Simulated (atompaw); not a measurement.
## polonium (Po): PAW (atompaw) pseudisation with PBE, scalar-relativistic reference atom.

```
Element                 : Po (Z = 84)
Generator               : atompaw 4.2.0.5
Type                    : PAW
Functional              : PBE
Relativity              : scalar-relativistic
Frozen core             : [Xe] 4f14 5d10
Valence charge          : 6
Reference configuration : 6s2 6p3 (charge +1)
Partial waves           : 6s (bound): rc 2.25 bohr; 6s channel at -1.15 Ry: rc 2.25 bohr; 6p (bound): rc 2.25 bohr; 6p channel at 0.05 Ry: rc 2.25 bohr
Local potential         : bessel scheme, radius 1.65 bohr
Core correction         : smooth core density matched at 1.90 bohr
Augmentation charge     : sinc compensation charge, radius 2.05 bohr; PAW radius 2.25 bohr; waves and projectors: custom rrkj gramschmidtortho
```

All-electron outer shells of the reference configuration (PBE, scalar-relativistic, ld1.x):

```csv
shell,level (eV),outermost node (bohr),outermost maximum (bohr)
6s,-24.98,0.96,1.77
6p,-12.97,1.10,2.24
```

Task: Does the generator finish with these settings?

Result: Yes, a potential is produced.

Task: Estimate the cutoffs (Ry, on a coarse ladder) from which the occupation-weighted sum of valence levels, in a spherical-Bessel basis at the reference potential, stays within 10 and 1 mRy of its value at 400 Ry.

Result: 6 Ry and 12 Ry.

Task: Does the potential have ghost states?

Result: Ghost state, extra bound levels that the all-electron valence spectrum of the same l lacks: d at -10.7 eV. A true bound ghost makes a file unfit for plane-wave use.

Task: Is the overlap operator S = 1 + Σ q|β⟩⟨β| positive definite (Bessel basis up to 400 Ry)?

Result: Yes: its lowest eigenvalue is 0.30 (s channel).

The atompaw run behind this needed 6.9 s on one thread (processor not recorded).
